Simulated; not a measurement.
Results of a calculation; reference values are marked as such.
Q: Coulomb parameter of the 5f shell of the protactinium ion Pa+ in the model configuration [Rn] 5f2.5 7s1.5, as a second difference U = [E(n + 0.5) + E(n - 0.5) - 2 E(n)] / (0.5)^2 with all orbitals relaxed. "Bare": the charge of the atom changes with n. "Screened": the 7s shell takes up the change at fixed total charge, which measures U(5f,5f) + U(7s,7s) - 2 U(5f,7s). Level of theory: Dirac Kohn-Sham, PBEsol, spin-unpolarised, spherical densities, finite nucleus; open shells are shared between the two j in proportion to 2j + 1; Fermi nuclear charge, rms radius 5.6995 fm (a radial shooting solver on a logarithmic mesh with Libxc functionals). Estimate both.

A: U(bare) = 10.090 eV, U(screened by 7s) = 2.529 eV.

Timing: 5 timed runs behind this needed 0.34 to 0.37 s of wall time each (median 0.36 s), on one thread (processor not recorded).
